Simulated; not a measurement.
A set of 12 reactions (ligand exchange), with CCSD(T)/CBS values in kJ/mol:

| reaction | ΔE |
| --- | --- |
| `[OH][Zr]([OH])([OH])[SH]` + H–F → `[OH][Zr]([OH])([F])[SH]` + H₂O | -49.0 |
| `C[NH][GeH2][F]` + H–F → `[F][GeH2][F]` + CH₃NH₂ | -37.5 |
| `CS[SiH](F)S` + H₂S → `F[SiH](S)S` + CH₃SH | 5.0 |
| `[OH][Zr]([OH])([Cl])[c]1ccccc1` + H₂S → `[OH][Zr]([OH])([SH])[Cl]` + `c1ccccc1` | -130.9 |
| `C=CB[SiH2][SiH3]` + `[NH2][AlH2]` → `[AlH2][NH][SiH2][SiH3]` + `BC=C` | -55.3 |
| `[AlH2][SiH2]O[SiH3]` + `N[SiH3]` → `[SiH3]N[SiH2]O[SiH3]` + `[AlH3]` | -88.9 |
| `O[Si]1(O[SiH3])CO1` + H–F → `O[Si]1(F)CO1` + `O[SiH3]` | -11.7 |
| `CO[SiH2][Si](O)(O)F` + `O[SiH3]` → `O[Si](O)(F)O[SiH3]` + `CO[SiH3]` | -152.6 |
| `[CH3][Sn]([OH])([Cl])[Cl]` + CH₃OH → `C[O][Sn]([OH])([Cl])[Cl]` + CH₄ | -19.7 |
| `O=CB[TeH]` + HBr → `O=CBBr` + H₂Te | -2.2 |
| `SS[SiH]1CO1` + H–F → `F[SiH]1CO1` + `SS` | -71.0 |
| `O[SiH3]` + `[NH2][Mg][OH]` → `[NH2][Mg][O][SiH3]` + H₂O | -43.4 |

Computed with an electronic-structure code on PBE0-D4/def2-TZVP structures; ΔE is electronic, products minus reactants. CBS: MP2 limit from def2 TZ/QZ plus the TZ coupled-cluster correction, frozen cores. This one scheme is used for every species. DFT in def2-TZVPP. Elements past krypton have def2 core potentials. For Br, Ge, Mg, Sn, Te, Zr outer-core shells are correlated without core-valence functions, which leaves a few kJ/mol of doubt a bond. Scalar relativity is left out up to krypton. One conformer a species, not always the lowest.

Task: Give the mean, mean absolute and largest difference (level minus CCSD(T)/CBS, kJ/mol) for: PBE-D4, PBE0-D4, ωB97X-V, ωB97M-V, B2PLYP, PBE, r2SCAN, PBE0, HF/def2-TZVPP, CCSD(T)/def2-TZVPP, MP2/def2-QZVPP, SCS-MP2/def2-QZVPP, HF/CBS(def2), CCSD/CBS(def2). (Best estimate.)

Result: the program gave:
```csv
level,mean,mean absolute,largest
PBE-D4,6.1,10.1,31.8
PBE0-D4,3.7,6.8,17.4
ωB97X-V,-2.5,5.4,-12.6
ωB97M-V,-3.2,4.9,-10.8
B2PLYP,-4.0,5.6,-13.9
PBE,4.1,12.0,31.6
r2SCAN,-2.5,7.1,-15.5
PBE0,1.9,8.9,19.7
HF/def2-TZVPP,-13.9,14.4,-34.7
CCSD(T)/def2-TZVPP,-0.6,1.8,-4.5
MP2/def2-QZVPP,-0.6,2.9,-9.5
SCS-MP2/def2-QZVPP,-3.6,4.2,-9.2
HF/CBS(def2),-15.3,15.4,-37.5
CCSD/CBS(def2),-1.8,2.1,-6.6
```

The largest T1 diagnostic in the set is 0.017, for `[OH][Zr]([OH])([F])[SH]` (customary mark 0.02).

CCSD(T)/CBS is a level of theory with its own doubt, and the functionals carry their triple-zeta basis error, so these figures describe this set and don't rank the functionals.

Wall-clock times of runs on species here (2 to 17 atoms): PBE-D4/def2-TZVPP single point (41 runs), 0.2 to 8 s each on 2 to 4 threads, plus one NVIDIA H100 GPU for 5 of the runs; wB97X-V/def2-TZVPP single point (41 runs), 0.4 to 21 s each on 2 to 4 threads, plus one NVIDIA H100 GPU for 5 of the runs; CCSD(T)/def2-TZVPP single point (41 runs), 0.25 s to 16 min each on 2 to 4 threads, plus one NVIDIA H100 GPU for 7 of the runs; PBE0-D4/def2-TZVP vibrational analysis (30 runs), 0.8 s to 4.5 min each on 2 to 4 threads. They ran on various AMD EPYC, Arm Neoverse and Intel Xeon processors (where recorded). Some hosts and some GPUs were shared with other jobs. The program was a development build.
